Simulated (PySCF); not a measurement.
Positional isomers: naphthalene chloro+silyl. Isolated molecules, 0 K electronic values unless said otherwise. Strings in code marks are SMILES.

Method: B3LYP-D3(BJ)/def2-TZVP // PBE0-D4/def2-SVP in PySCF. All candidates: neutral, multiplicity 1. B3LYP has the VWN-RPA correlation part, as in Gaussian. Delta-SCF ions had no search for a lower state. Excitations are Tamm–Dancoff values on a coarser integration grid. The basis has no diffuse functions, so Rydberg states are missing or too high.

```json
{
  "HOMO": "-6.42 eV",
  "vertical ionisation energy (Delta-SCF)": "8.07 eV",
  "brightest of the four lowest singlets (TDA)": "5.78 eV"
}
```

Q: Say which member has these values.
A. `[SiH3]c1ccc(Cl)c2ccccc12`
B. `[SiH3]c1cc(Cl)c2ccccc2c1`
C. `[SiH3]c1cccc2cc(Cl)ccc12`
D. `[SiH3]c1ccc2ccccc2c1Cl`

A: C, `[SiH3]c1cccc2cc(Cl)ccc12`. The others give `[SiH3]c1cc(Cl)c2ccccc2c1`: -6.32 eV, 7.99 eV, 4.34 eV; `[SiH3]c1ccc(Cl)c2ccccc12`: -6.35 eV, 8.01 eV, 4.28 eV; `[SiH3]c1ccc2ccccc2c1Cl`: -6.31 eV, 7.98 eV, 4.23 eV
